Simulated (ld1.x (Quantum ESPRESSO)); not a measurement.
**Scattering properties, PAW potential for plutonium**

ld1.x (Quantum ESPRESSO) 7.5 input, shortened:

```
&input
   title='Pu', zed=94., rel=1, dft='PZ', iswitch=3,
   config='[Rn] 5f6 6d0 7s0 7p0'
 /
 &inputp
   pseudotype=3, lpaw=.true., tm=.true., lloc=-1, rcloc=1.45,
   nlcc=.false.,
   which_augfun='BESSEL', rmatch_augfun=1.65
 /
8
6S  1  0   2.00   0.00  1.95  2.60  0.0
7S  2  0   0.00   0.00  1.95  2.60  0.0
6P  2  1   6.00   0.00  2.60  3.40  0.0
7P  3  1   0.00   0.00  2.60  3.40  0.0
6D  3  2   0.00   0.00  2.65  3.55  0.0
6D  3  2   0.00   2.90  2.65  3.55  0.0
5F  4  3   6.00   0.00  1.55  1.90  0.0
5F  4  3   0.00   1.00  1.55  1.90  0.0
 &test
   configts(1)='5f6 6s2 6p6 6d0 7s0 7p0'
 /
```

The phase is arctan(r·u′/u) with u = r·R(r), unwrapped; energies in Ry, scanned from -7 to 5 Ry. A pole is an energy at which the radial function vanishes at the test radius. The pseudo phase is shifted by a multiple of π to meet the all-electron one at the reference energy, and phase errors are pseudo minus all-electron; the curves can meet again beyond the range given. Levels narrower than the energy grid can be missing from the lists of poles. n/a: not evaluated, since a narrow level or a reset projector energy made the automatic matching unsafe.

For each channel, where are the poles, and over which energies does the pseudopotential scatter like the atom?

```json
{"channel": "s", "radius (bohr)": "3.86", "reference energy (Ry)": "-1.08", "poles, all-electron": "-0.30, 4.07", "poles, pseudo": "-0.29, 4.74", "unbroken range about the reference energy with phases within 0.05 rad": "n/a", "phase error 1 Ry above the reference energy (rad)": "n/a"}
{"channel": "p", "radius (bohr)": "3.86", "reference energy (Ry)": "-0.71", "poles, all-electron": "-2.62, 0.78", "poles, pseudo": "-2.62, -0.55, 0.89", "unbroken range about the reference energy with phases within 0.05 rad": "below -0.6", "phase error 1 Ry above the reference energy (rad)": "-3.122"}
{"channel": "d", "radius (bohr)": "3.86", "reference energy (Ry)": "-0.98", "poles, all-electron": "-0.69, 2.54", "poles, pseudo": "-0.69, 2.53, 4.55", "unbroken range about the reference energy with phases within 0.05 rad": "below 0.3", "phase error 1 Ry above the reference energy (rad)": "-0.021"}
{"channel": "f", "radius (bohr)": "3.86", "reference energy (Ry)": "-1.14", "poles, all-electron": "-1.11, 1.32", "poles, pseudo": "-1.11, 1.32, 4.46", "unbroken range about the reference energy with phases within 0.05 rad": "below 2.6", "phase error 1 Ry above the reference energy (rad)": "-0.002"}
```

Note: ghost states, extra bound levels that the all-electron valence spectrum of the same l lacks: s at -121.8 eV, p at -7.4 eV. A true bound ghost makes a file unfit for plane-wave use.

Phases in the d channel:

| E (Ry) | all-electron | pseudo |
| --- | --- | --- |
| -7.00 | 1.466 | 1.466 |
| -6.74 | 1.464 | 1.464 |
| -6.48 | 1.461 | 1.461 |
| -6.22 | 1.458 | 1.458 |
| -5.96 | 1.456 | 1.455 |
| -5.70 | 1.452 | 1.452 |
| -5.44 | 1.449 | 1.449 |
| -5.18 | 1.445 | 1.445 |
| -4.92 | 1.441 | 1.441 |
| -4.66 | 1.437 | 1.437 |
| -4.40 | 1.432 | 1.432 |
| -4.14 | 1.426 | 1.426 |
| -3.88 | 1.420 | 1.419 |
| -3.62 | 1.413 | 1.412 |
| -3.36 | 1.404 | 1.403 |
| -3.10 | 1.394 | 1.393 |
| -2.84 | 1.381 | 1.381 |
| -2.58 | 1.366 | 1.365 |
| -2.32 | 1.345 | 1.344 |
| -2.06 | 1.316 | 1.314 |
| -1.80 | 1.269 | 1.267 |
| -1.54 | 1.178 | 1.174 |
| -1.28 | 0.881 | 0.875 |
| -1.02 | -0.902 | -0.902 |
| -0.76 | -1.518 | -1.520 |
| -0.50 | -1.667 | -1.672 |
| -0.24 | -1.761 | -1.771 |
| 0.02 | -1.865 | -1.885 |
| 0.28 | -2.035 | -2.086 |
| 0.54 | -2.461 | -2.635 |
| 0.80 | -3.557 | -3.772 |
| 1.06 | -4.226 | -4.292 |
| 1.32 | -4.450 | -4.476 |
| 1.58 | -4.555 | -4.568 |
| 1.84 | -4.617 | -4.624 |
| 2.10 | -4.660 | -4.664 |
| 2.36 | -4.693 | -4.695 |
| 2.62 | -4.721 | -4.721 |
| 2.88 | -4.747 | -4.747 |
| 3.14 | -4.772 | -4.773 |
| 3.40 | -4.800 | -4.804 |
| 3.66 | -4.834 | -4.851 |
| 3.92 | -4.880 | -4.957 |
| 4.18 | -4.950 | -6.392 |
| 4.44 | -5.087 | -7.788 |
| 4.70 | -5.465 | -7.909 |
| 4.96 | -6.660 | -7.988 |

The phases are scanned on a grid, which can step over a narrow ghost, so a range of agreement may be shorter than given.

The calculation behind this took 3.4 s on one thread (processor not recorded).
